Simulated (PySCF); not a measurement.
Unrelated species, one level of theory. Theory: TDDFT CAM-B3LYP/def2-SVPD, vertical, gas phase, core orbitals frozen in the response (PySCF). Geometries: GFN2-xTB; one conformer of each isolated species. Triplets are in the Tamm–Dancoff approximation. Ions are computed without counter-ions or solvent.

Question: Rank by computed lowest singlet excitation energy, highest first.
A. `C(Cl)(C(F)=O)=C(C)C`
B. `[P@](=O)(O)(C=C)C#CC`
C. `c1(c(F)nc(c(c1F)F)F)F`
D. `[SiH3]N[SiH2]N([SiH3])[SiH3]`
E. `O=C([O-])C1=NSN=C1`
F. `[SiH3]O[SiH2]CCl`
G. `CP(C)C`

Answer: F (6.74 eV), G (6.48 eV), D (6.31 eV), B (5.93 eV), C (5.39 eV), A (5.23 eV), E (3.97 eV).

| SMILES | S1 (eV) | first f ≥ 0.01 (nm) | f (S1) | gap (eV) | T1 (eV) | S1 mainly |
| --- | --- | --- | --- | --- | --- | --- |
| [SiH3]O[SiH2]CCl | 6.74 | 184 | 0.013 | 9.93 | 6.17 | H→L (60%) |
| CP(C)C | 6.48 | 186 | 0.001 | 9.19 | 5.51 | H→L (94%) |
| [SiH3]N[SiH2]N([SiH3])[SiH3] | 6.31 | 185 | 0.001 | 9.48 | 6.01 | H→L (45%) |
| C=C[P@](=O)(O)C#CC | 5.93 | 200 | 0.001 | 9.47 | 4.37 | H→L (51%) |
| Fc1nc(F)c(F)c(F)c1F | 5.39 | 230 | 0.071 | 8.72 | 4.19 | H→L (84%) |
| CC(C)=C(Cl)C(=O)F | 5.23 | 237 | 0.061 | 8.04 | 3.30 | H-1→L (59%) |
| O=C([O-])c1cnsn1 | 3.97 | 261 | 0.000 | 7.00 | 3.71 | H-1→L (62%) |

H and L stand for HOMO and LUMO.

Mean S1 by what the SMILES shows (count): single bonds only 6.51 eV (3); a double or triple bond but no aromatic ring 5.58 eV (2); an aromatic ring 4.68 eV (2).

Timing: 7 timed runs behind this (TDDFT CAM-B3LYP/def2-SVPD; inputs of 9 to 18 atoms) needed 27 s to 2.6 min of wall time each (median 54 s), on one thread of Arm Neoverse V1 or Intel Xeon Platinum 8488C (where recorded). Some hosts were shared with other jobs.
